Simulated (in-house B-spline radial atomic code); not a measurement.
Ionisation energies along the 51-electron series, configuration 1s2 2s2 2p6 3s2 3p6 3d10 4s2 4p6 4d10 4f5/2(5), as differences of self-consistent energies. Dirac energy differences include first-order Breit, QED and recoil terms. NIST's values go from ground level to ground level; the uncertainty of those that are theory runs from under 0.1 % in few-electron ions to several per cent in heavy many-electron ones. Computed with an all-electron radial atomic-structure program (B-spline basis): Dirac-Hartree-Fock, jj configuration that fills j = l - 1/2 first, finite nuclei.

A number in brackets counts the electrons of a j subshell.

| ion | configuration after | ionisation energy (eV) | IE/(q+1)² (eV) | -ε less Coulomb ΔSCF (eV) | Breit and QED recoil part (eV) | tabulated value (eV) | tabulated kind | computed minus tabulated (eV) |
| --- | --- | --- | --- | --- | --- | --- | --- | --- |
| Pt27+ | [Kr] 4d10 4f5/2(4) | 909.4 | 1.1599 | 2.6554 | -0.099779 | 930 | tabulated theory | -20.6 |
| Au28+ | [Kr] 4d10 4f5/2(4) | 970.0 | 1.1534 | 2.6724 | -0.12347 | 990 | tabulated theory | -20.0 |
| Hg29+ | [Kr] 4d10 4f5/2(4) | 1032.4 | 1.1471 | 2.6885 | -0.1491 | 1050 | tabulated theory | -17.6 |
| Tl30+ | [Kr] 4d10 4f5/2(4) | 1096.5 | 1.141 | 2.7039 | -0.17671 | 1110 | tabulated theory | -13.5 |
| Pb31+ | [Kr] 4d10 4f5/2(4) | 1162.4 | 1.1352 | 2.7185 | -0.20636 | 1180 | tabulated theory | -17.6 |
| Bi32+ | [Kr] 4d10 4f5/2(4) | 1230.0 | 1.1295 | 2.7324 | -0.23809 | 1250 | tabulated theory | -20.0 |
| Po33+ | [Kr] 4d10 4f5/2(4) | ? | ? | ? | ? | ? | tabulated theory | ? |
| At34+ | [Kr] 4d10 4f5/2(4) | 1370.5 | 1.1188 | 2.7584 | -0.30797 | 1380 | tabulated theory | -9.5 |
| Rn35+ | [Kr] 4d10 4f5/2(4) | ? | ? | ? | ? | ? | tabulated theory | ? |
| Fr36+ | [Kr] 4d10 4f5/2(4) | 1518.0 | 1.1088 | 2.7822 | -0.38679 | 1530 | tabulated theory | -12.0 |
| Ra37+ | [Kr] 4d10 4f5/2(4) | 1594.4 | 1.1041 | 2.7933 | -0.42965 | 1610 | tabulated theory | -15.6 |
| Ac38+ | [Kr] 4d10 4f5/2(4) | 1672.4 | 1.0996 | 2.804 | -0.47488 | 1680 | tabulated theory | -7.6 |
| Th39+ | [Kr] 4d10 4f5/2(4) | 1752.3 | 1.0952 | 2.8142 | -0.52258 | 1760 | tabulated theory | -7.7 |
| Pa40+ | [Kr] 4d10 4f5/2(4) | ? | ? | ? | ? | ? | tabulated theory | ? |
| U41+ | [Kr] 4d10 4f5/2(4) | 1917.1 | 1.0868 | 2.8335 | -0.62542 | 1910 | tabulated theory | 7.1 |
| Np42+ | [Kr] 4d10 4f5/2(4) | 2002.2 | 1.0828 | 2.8425 | -0.68063 | 1990 | tabulated theory | 12.2 |
| Pu43+ | [Kr] 4d10 4f5/2(4) | 2089.0 | 1.079 | 2.8512 | -0.73858 | 2070 | tabulated theory | 19.0 |
| Am44+ | [Kr] 4d10 4f5/2(4) | 2177.5 | 1.0753 | 2.8596 | -0.79916 | 2160 | tabulated theory | 17.5 |
| Cm45+ | [Kr] 4d10 4f5/2(4) | 2267.7 | 1.0717 | 2.8677 | -0.86241 | 2240 | tabulated theory | 27.7 |

(1) Fill in the row of Po33+.

(2) Fill in the row of Rn35+.

(3) Fill in the row of Pa40+.

## Answers

(1) ionisation energy (eV): 1299.4; IE/(q+1)² (eV): 1.1241; -ε less Coulomb ΔSCF (eV): 2.7457; Breit and QED recoil part (eV): -0.27195; tabulated value (eV): 1320; computed minus tabulated (eV): -20.6.

(2) ionisation energy (eV): 1443.4; IE/(q+1)² (eV): 1.1137; -ε less Coulomb ΔSCF (eV): 2.7706; Breit and QED recoil part (eV): -0.34625; tabulated value (eV): 1460; computed minus tabulated (eV): -16.6.

(3) ionisation energy (eV): 1833.8; IE/(q+1)² (eV): 1.0909; -ε less Coulomb ΔSCF (eV): 2.824; Breit and QED recoil part (eV): -0.57269; tabulated value (eV): 1830; computed minus tabulated (eV): 3.8.

Timing: 38 timed runs behind this needed 0.44 to 1.4 s of wall time each (median 0.62 s), on one thread (processor not recorded).
